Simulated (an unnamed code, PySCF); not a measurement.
C5H6, SMILES C1=CCC=C1.

The structure is a stationary point at PBE0-D3(BJ)/def2-SVP. The values are those of a single conformer.

Vertical ionisation energy (IE) and electron affinity (EA) in eV. Rows of orbital energies are one-electron estimates. Where ΔSCF, EOM or ADC give a negative EA the extra electron is unbound and the value depends on the basis.

```csv
level,IE,EA
"−ε(HOMO), −ε(LUMO), PBE0/def2-TZVP (PySCF)",___,___
"ΔSCF, ωB97X-V/def2-TZVPD (unnamed code), final states of multiplicity 2 and 2",8.43,-1.44
```

**Question.** Some entries are withheld; supply them. (An estimate is asked for; the answer gives what the named calculation found.)

**Answer.** 
- −ε(HOMO), −ε(LUMO), PBE0/def2-TZVP (PySCF), IE: 6.32
- −ε(HOMO), −ε(LUMO), PBE0/def2-TZVP (PySCF), EA: 0.53

**Question.** What vertical singlet–triplet gap does ΔSCF give with ωB97X-V/def2-TZVPD (unnamed code)? (An estimate is asked for; the answer gives what the named calculation found.)

**Answer.** 3.32 eV (triplet above singlet where positive).
